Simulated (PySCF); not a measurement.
HClO, charge +1, doublet, geometry from GFN2-xTB (a state made from the parent by changing its charge; the spin is typed, not shown lowest).

PySCF was given this input:
```python
from pyscf import gto, scf, dft

mol = gto.Mole()
mol.atom = '''
    O    -0.04383216    1.02148558    0.01469068
    H    -0.96672120    1.40203158    0.00503415
    Cl    0.07749285   -0.56317154   -0.00720939
'''
mol.basis = 'def2-svp'
mol.charge = 1
mol.spin = 1
mol.verbose = 4
mol.build()

mf = dft.UKS(mol)
mf.xc = 'm06l'
mf.kernel()
```

Problem. What does this run give for the total energy, nuclear repulsion energy, <S^2>, HOMO energy, Mulliken (on the basis functions themselves) charges in atom order?

Solution. 
```
Item                                                                                     Result
------------------------------------------------------------------  ---------------------------
total energy                                                                       -535.3295 Eh
nuclear repulsion energy                                                             53.5617 Eh
<S^2>                                                                                     0.752
HOMO energy                                                                           -16.41 eV
Mulliken (on the basis functions themselves) charges in atom order  O1 -0.05, H2 0.35, Cl3 0.70
```

These values belong to the state on which the SCF converged, which isn't shown to be the lowest.
